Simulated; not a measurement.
F4Ti, singlet, geometry from GFN2-xTB (such geometries of metal compounds can be far from the true shape).

The input:
Input:
```yaml
crystal:
  periodic: [false, false, false]
  atoms:
    - {symbol: Ti, position_ang: [-0.00000000, 0.00000000, -0.00000000]}
    - {symbol: F, position_ang: [1.09605918, 0.78825549, -1.02006553]}
    - {symbol: F, position_ang: [0.83942245, -1.05573028, 1.02177770]}
    - {symbol: F, position_ang: [-1.10669132, -0.87768495, -0.93173471]}
    - {symbol: F, position_ang: [-0.82879031, 1.14515974, 0.93002254]}
basis:
  gaussian:
    orbitals: def2-SVPD
hamiltonian:
  xc: {name: wB97X-V}
accuracy: high
```

Estimate the total energy that the program with WB97X-V/def2-SVPD returns for this input.

-1248.4804 Eh

Give the number of basis functions at the level WB97X-V/def2-SVPD.

126
